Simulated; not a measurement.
Born–Oppenheimer molecular dynamics of C2H7AlFN (12 atoms, charge 0, multiplicity 1). It starts from a relaxed structure.

These are results of RKS PBE0/STO-3G, not measurements.

```yaml
ensemble: NVE (Milne-controlled integrator)
time_step: 0.5 fs
steps_asked: 80
starting_velocities_drawn_for: 400 K
masses: H 2.014 u
seed: 819752
```

Frames 0.5 fs apart, positions in Å.

Velocities at 20.0 fs (Å/ps):

```
N -5.70 3.55 -1.98
C 3.38 -1.84 0.01
Al -1.38 -0.82 0.38
C 0.98 -4.47 -2.08
F -0.44 2.88 -1.34
H -1.60 0.73 14.25
H 34.51 -3.01 6.73
H -1.94 12.27 3.16
H 3.96 4.97 0.35
H 0.03 -15.94 0.65
H -5.85 2.99 2.35
H 7.16 -5.28 6.23
```

```xyz
12
Properties=species:S:1:pos:R:3 time_fs=20.0 energy_less_start_eV=0.226 T=225
N -1.322 0.485 1.111
C -0.242 -0.400 0.507
Al 1.560 0.395 0.380
C -0.250 -0.572 -1.035
F 1.049 0.002 -1.375
H -1.269 1.510 0.727
H -2.252 0.275 0.653
H -0.331 -1.389 0.994
H 2.638 -0.634 0.552
H 1.804 1.843 0.486
H -0.260 -1.643 -1.361
H -1.022 -0.026 -1.638
12
Properties=species:S:1:pos:R:3 time_fs=20.5 energy_less_start_eV=0.227 T=224
N -1.325 0.487 1.110
C -0.241 -0.401 0.507
Al 1.560 0.395 0.380
C -0.250 -0.574 -1.036
F 1.049 0.003 -1.376
H -1.269 1.509 0.734
H -2.235 0.273 0.656
H -0.331 -1.383 0.996
H 2.640 -0.631 0.553
H 1.804 1.835 0.487
H -0.263 -1.641 -1.360
H -1.018 -0.028 -1.635
12
Properties=species:S:1:pos:R:3 time_fs=21.0 energy_less_start_eV=0.242 T=212
N -1.328 0.490 1.109
C -0.239 -0.401 0.507
Al 1.559 0.394 0.380
C -0.249 -0.577 -1.037
F 1.049 0.004 -1.376
H -1.268 1.507 0.742
H -2.219 0.270 0.659
H -0.332 -1.377 0.997
H 2.642 -0.628 0.553
H 1.804 1.829 0.487
H -0.266 -1.639 -1.359
H -1.014 -0.031 -1.631
12
Properties=species:S:1:pos:R:3 time_fs=21.5 energy_less_start_eV=0.266 T=194
N -1.330 0.492 1.108
C -0.238 -0.401 0.508
Al 1.558 0.394 0.381
C -0.249 -0.579 -1.038
F 1.048 0.006 -1.377
H -1.266 1.504 0.750
H -2.205 0.265 0.661
H -0.333 -1.371 0.998
H 2.644 -0.625 0.553
H 1.804 1.823 0.487
H -0.268 -1.637 -1.358
H -1.010 -0.033 -1.627
12
Properties=species:S:1:pos:R:3 time_fs=22.0 energy_less_start_eV=0.291 T=175
N -1.333 0.494 1.107
C -0.237 -0.401 0.508
Al 1.557 0.393 0.381
C -0.249 -0.582 -1.039
F 1.048 0.007 -1.378
H -1.262 1.500 0.759
H -2.193 0.258 0.662
H -0.334 -1.365 1.000
H 2.647 -0.622 0.554
H 1.804 1.819 0.488
H -0.269 -1.635 -1.358
H -1.007 -0.035 -1.623
12
Properties=species:S:1:pos:R:3 time_fs=22.5 energy_less_start_eV=0.307 T=162
N -1.334 0.497 1.106
C -0.236 -0.400 0.508
Al 1.557 0.392 0.381
C -0.248 -0.584 -1.040
F 1.048 0.009 -1.379
H -1.258 1.495 0.767
H -2.186 0.250 0.662
H -0.335 -1.360 1.002
H 2.650 -0.619 0.555
H 1.804 1.816 0.488
H -0.271 -1.634 -1.358
H -1.003 -0.037 -1.619
12
Properties=species:S:1:pos:R:3 time_fs=23.0 energy_less_start_eV=0.309 T=161
N -1.335 0.500 1.106
C -0.235 -0.399 0.508
Al 1.556 0.390 0.381
C -0.248 -0.586 -1.040
F 1.048 0.010 -1.381
H -1.253 1.490 0.776
H -2.182 0.240 0.660
H -0.337 -1.355 1.004
H 2.653 -0.615 0.555
H 1.804 1.814 0.488
H -0.271 -1.633 -1.358
H -1.000 -0.038 -1.615
12
Properties=species:S:1:pos:R:3 time_fs=23.5 energy_less_start_eV=0.294 T=173
N -1.336 0.503 1.105
C -0.234 -0.397 0.509
Al 1.555 0.389 0.382
C -0.247 -0.589 -1.040
F 1.047 0.012 -1.382
H -1.247 1.485 0.784
H -2.181 0.229 0.657
H -0.338 -1.352 1.006
H 2.656 -0.611 0.556
H 1.804 1.814 0.489
H -0.272 -1.633 -1.359
H -0.998 -0.039 -1.612
12
Properties=species:S:1:pos:R:3 time_fs=24.0 energy_less_start_eV=0.267 T=193
N -1.336 0.505 1.105
C -0.234 -0.395 0.509
Al 1.554 0.387 0.382
C -0.247 -0.591 -1.041
F 1.047 0.013 -1.383
H -1.240 1.481 0.792
H -2.185 0.217 0.652
H -0.339 -1.349 1.008
H 2.659 -0.608 0.557
H 1.804 1.815 0.489
H -0.272 -1.633 -1.360
H -0.996 -0.039 -1.609
12
Properties=species:S:1:pos:R:3 time_fs=24.5 energy_less_start_eV=0.237 T=217
N -1.336 0.507 1.105
C -0.234 -0.393 0.510
Al 1.554 0.385 0.382
C -0.246 -0.593 -1.040
F 1.047 0.015 -1.385
H -1.232 1.478 0.799
H -2.191 0.203 0.645
H -0.340 -1.347 1.011
H 2.663 -0.604 0.559
H 1.804 1.818 0.489
H -0.271 -1.635 -1.361
H -0.995 -0.038 -1.606
12
Properties=species:S:1:pos:R:3 time_fs=25.0 energy_less_start_eV=0.210 T=237
N -1.335 0.509 1.105
C -0.234 -0.390 0.510
Al 1.553 0.384 0.383
C -0.245 -0.595 -1.040
F 1.047 0.016 -1.386
H -1.224 1.477 0.805
H -2.199 0.190 0.638
H -0.341 -1.346 1.014
H 2.666 -0.600 0.560
H 1.804 1.822 0.490
H -0.270 -1.637 -1.363
H -0.995 -0.037 -1.604
12
Properties=species:S:1:pos:R:3 time_fs=25.5 energy_less_start_eV=0.192 T=251
N -1.334 0.511 1.105
C -0.234 -0.386 0.511
Al 1.552 0.382 0.383
C -0.244 -0.597 -1.040
F 1.046 0.017 -1.388
H -1.215 1.477 0.810
H -2.209 0.175 0.631
H -0.342 -1.346 1.017
H 2.670 -0.596 0.561
H 1.804 1.826 0.490
H -0.269 -1.640 -1.365
H -0.996 -0.036 -1.602
```

Of the whole run (40 fs, mean temperature of the second half 206 K): The conserved energy stayed within 0.029 meV per atom of its start (net change -0.0062 meV per atom), so the integration is sound. A run of 0.04 ps of so small a system gives no equilibrium averages. Limits of this set-up: minimal basis.

Run time: 8.9 min on 1 CPU thread of a shared host.
